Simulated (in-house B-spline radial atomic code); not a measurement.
## Removing one electron from Lr35+

Closed shell [Xe] 4f14. Computed with a B-spline radial code for spherical atoms: Koopmans values of Dirac-Hartree-Fock plus a diagonal self-energy, in second order or with its direct term screened (direct RPA, with the hole-particle interaction, or full time-dependent Hartree-Fock), linearised in energy; no-pair Dirac-Coulomb Hamiltonian, finite nucleus. Shifts add to the Koopmans value (the ΔSCF shift is orbital relaxation alone); the final value takes TDHF screening with Breit and QED.

Command:
```bash
python run_mb.py task.json out
```
Settings (nuclear radius in fm, box in bohr, cutoff in hartree):
```
basis_form          2
Z                   103
core_configuration  [Xe] 4f14
rms_radius          5.94651
mass_number         266
speed_of_light      137.036
box_radius          3.224
lmax                7
intervals           57
virtual_cutoff      42436.0
```

Time taken, with all properties: 88 s on 1 thread of Arm Neoverse V2, on a shared host.

Energies in eV:

```csv
subshell,Koopmans,ΔSCF shift,second order,direct RPA,hole-particle,TDHF,Breit + QED,final
5p3/2,1276.85,-0.598,?,?,?,?,?,?
```

**Question.** What does the self-energy do to 5p3/2?

**Answer.** It shifts the removal energy by 1.603 eV in second order, 1.325 with direct RPA, 1.391 with the hole-particle term and 1.440 with TDHF screening (quasi-particle weight 0.994); Breit and QED add -1.403 eV. The final value is 1276.89 eV, against 1280 ± 60 eV (NIST, tabulated theory).
